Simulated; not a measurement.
Someone meant to run unrestricted MP2/6-31G on H7NSi2, charge +1, doublet, geometry from GFN2-xTB (a state made from the parent by changing its charge; the spin is typed, not shown lowest).

Here is a job for the program.
Input:
```yaml
crystal:
  periodic: [false, false, false]
  atoms:
    - {symbol: Si, position_ang: [1.57720490, -0.21844012, 0.33719565]}
    - {symbol: N, position_ang: [-0.03462093, -0.41558879, -0.33441382]}
    - {symbol: Si, position_ang: [-1.55864659, 0.44121370, -0.15793536]}
    - {symbol: H, position_ang: [2.43384184, -0.15398708, -0.86251371]}
    - {symbol: H, position_ang: [1.53144398, 0.95247478, 1.19537894]}
    - {symbol: H, position_ang: [1.82435616, -1.52111277, 0.98754272]}
    - {symbol: H, position_ang: [-0.10026846, -1.20362026, -0.96852287]}
    - {symbol: H, position_ang: [-2.49882484, -0.62606735, 0.23482359]}
    - {symbol: H, position_ang: [-1.88220977, 0.82663940, -1.54636792]}
    - {symbol: H, position_ang: [-1.32580884, 1.51596464, 0.79091202]}
basis:
  gaussian:
    orbitals: 6-31G
total_charge: 1
correlation: {method: mp2}
```

What the program printed (banner, timings and long lists left out):

```
Functional definition: HF
636 factors; integrals over basis functions are off by at most 2.5e-4 eV
mean field evaluation 1: about -17299.1220 eV, gradient 4.1e1 eV
mean field evaluation 2: about -17299.1286 eV, gradient 4.1e1 eV
mean field evaluation 4: about -17304.8852 eV, gradient 4.8e0 eV
mean field evaluation 8: about -17305.3830 eV, gradient 6.4e-2 eV
mean field -17305.38305052 eV, -635.9610970968 hartree, gradient 1.8e-6 eV, S^2 0.750000; 1 other end points of the search recorded, 0 dependent functions left out
mean field evaluation 16: about -17299.2392 eV, gradient 3.0e1 eV
11 core orbitals not correlated
reference -17305.38305052 eV, -635.9610970968 hartree; 10, 9 occupied and 28, 29 virtual orbitals, 636 factors
second order -5.22223318 eV of doubles, -0.04845854 eV of singles
Total energy: -17310.65374225 eV, -636.1547914452 hartree
```

**Question.** Find the mistake and give the fix.

**Answer.** The magnetization block was left out for an open shell. The run ends without an error, but with the result of another method (restricted open-shell): -636.15479 Eh against -636.15583 Eh for the correct input (0.65 kcal/mol). Signs: <S^2> 0.75 in place of 0.76. Mend: spin_polarized with the unpaired electrons.
```diff
 total_charge: 1
+magnetization: {spin_polarized: true, initial_magnetization: 1}
 correlation: {method: mp2}
```
